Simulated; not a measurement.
Consider the ligand exchange at a Zn–O bond: `[SiH3][O][ZnH]` + dimethylamine → `C[N](C)[ZnH]` + silanol.

Program: an electronic-structure code. Geometries: PBE0-D4/def2-TZVP. ΔE: electronic, gas phase. CCSD(T)/CBS is the MP2 limit (def2-TZVPP, def2-QZVPP) plus CCSD(T) − MP2 in def2-TZVPP, frozen cores. Functionals use def2-TZVPP. Scalar relativity is left out up to krypton.

```json
{"level": "PBE-D4", "ΔE (kJ/mol)": "55.9", "difference from CCSD(T)/CBS": "-11.5"}
{"level": "BHLYP-D4", "ΔE (kJ/mol)": "73.8", "difference from CCSD(T)/CBS": "6.4"}
{"level": "PBE-QIDH", "ΔE (kJ/mol)": "66.9", "difference from CCSD(T)/CBS": "-0.5"}
{"level": "revPBE", "ΔE (kJ/mol)": "60.4", "difference from CCSD(T)/CBS": "-7.0"}
{"level": "r2SCAN", "ΔE (kJ/mol)": "64.2", "difference from CCSD(T)/CBS": "-3.2"}
{"level": "PBE0", "ΔE (kJ/mol)": "64.2", "difference from CCSD(T)/CBS": "-3.2"}
{"level": "CAM-B3LYP", "ΔE (kJ/mol)": "70.0", "difference from CCSD(T)/CBS": "2.6"}
{"level": "LC-ωPBE", "ΔE (kJ/mol)": "67.2", "difference from CCSD(T)/CBS": "-0.2"}
{"level": "RPA@PBE/def2-TZVPP", "ΔE (kJ/mol)": "65.4", "difference from CCSD(T)/CBS": "-2.0"}
{"level": "CCSD/def2-SVP", "ΔE (kJ/mol)": "81.3", "difference from CCSD(T)/CBS": "13.9"}
{"level": "CCSD(T)/def2-SVP", "ΔE (kJ/mol)": "78.7", "difference from CCSD(T)/CBS": "11.3"}
{"level": "SCS-MP2/def2-TZVPP", "ΔE (kJ/mol)": "68.3", "difference from CCSD(T)/CBS": "0.9"}
{"level": "CCSD/def2-TZVPP", "ΔE (kJ/mol)": "70.1", "difference from CCSD(T)/CBS": "2.7"}
{"level": "CCSD(T)/def2-TZVPP", "ΔE (kJ/mol)": "66.3", "difference from CCSD(T)/CBS": "-1.1"}
{"level": "HF/CBS(def2)", "ΔE (kJ/mol)": "92.2", "difference from CCSD(T)/CBS": "24.8"}
{"level": "CCSD/CBS(def2)", "ΔE (kJ/mol)": "71.3", "difference from CCSD(T)/CBS": "3.9"}
{"level": "CCSD(T)/CBS", "ΔE (kJ/mol)": "67.4", "difference from CCSD(T)/CBS": "0"}
```

Largest T1 diagnostic among the species: 0.016.

From r2SCAN to r2SCAN0 (25 % exact exchange), in def2-TZVPP and without D4, ΔE moves by +4.0 kJ/mol. In def2-TZVPP, CCSD(T) changes the Hartree–Fock value by −23.4 kJ/mol (the triples alone add −3.8 kJ/mol) and MP2 by −26.9 kJ/mol.

Wall times of runs on species here (6 to 11 atoms): CCSD(T)/def2-SVP single point (2 runs), 0.4 to 1.4 s each on 2 threads; PBE0-D4/def2-TZVPP single point (4 runs), 1 to 2.6 s each on 2 to 4 threads; BHLYP-D4/def2-TZVPP single point (4 runs), 1 to 2.7 s each on 2 to 4 threads; MP2/def2-QZVPP single point (2 runs), 4.3 to 12 s each on 2 threads; PBE0-D4/def2-TZVP relaxation (4 runs), 6 to 20 s each on 2 to 4 threads; PBE0-D4/def2-TZVP vibrational analysis (4 runs), 22 s to 2 min each on 2 to 4 threads. The processor was Arm Neoverse V2 (where recorded). Some hosts were shared, so the times are rough. The program was a development build.
